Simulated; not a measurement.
BBrFH$_{3}$OSi (`O[SiH2]B(F)Br`). Total charge 0; spin multiplicity 1.

Z-matrix (Å, degrees):
```
Si
B 1 2.031
O 1 1.646 2 110.1
H 1 1.485 2 110.9 3 119.7
H 1 1.491 2 107.6 3 -122.1
Br 2 1.933 1 118.8 3 11.1
F 2 1.312 1 124.5 3 -170.2
H 3 0.960 1 116.4 2 -21.7
```

(1) What are the harmonic wavenumbers in cm⁻¹ at PBE0-D4/def2-TZVP (finite differences of forces, unscaled)? (Estimate.)

(2) Is this a minimum?

(3) Give the ideal-gas thermochemistry at 298.15 K and 1 bar (rigid rotor, harmonic oscillator; point group C1, symmetry number 1).

## Answers

(1) The program gave: 36, 93, 178, 260, 284, 315, 400, 597, 731, 797, 813, 911, 929, 955, 1331, 2196, 2232, 3896.

(2) Yes, all 18 modes are real.

(3) Zero-point energy 101.4 kJ/mol; H(298) − E = 122.9 kJ/mol; entropy 368.2 J/(mol·K), of which translation 171.9, rotation 119.4, vibration 76.9; G(298) − E = 13.1 kJ/mol. Modes under 100 cm⁻¹ are hindered rotations or soft bends, so the harmonic entropy is rough.

Wall times of runs on this molecule (8 atoms): PBE0-D4/def2-TZVP relaxation, 48 s; PBE0-D4/def2-TZVP vibrational analysis, 2.2 min. They ran on 4 threads of Arm Neoverse V1 (where recorded). Some hosts were shared with other jobs. The program was a development build.
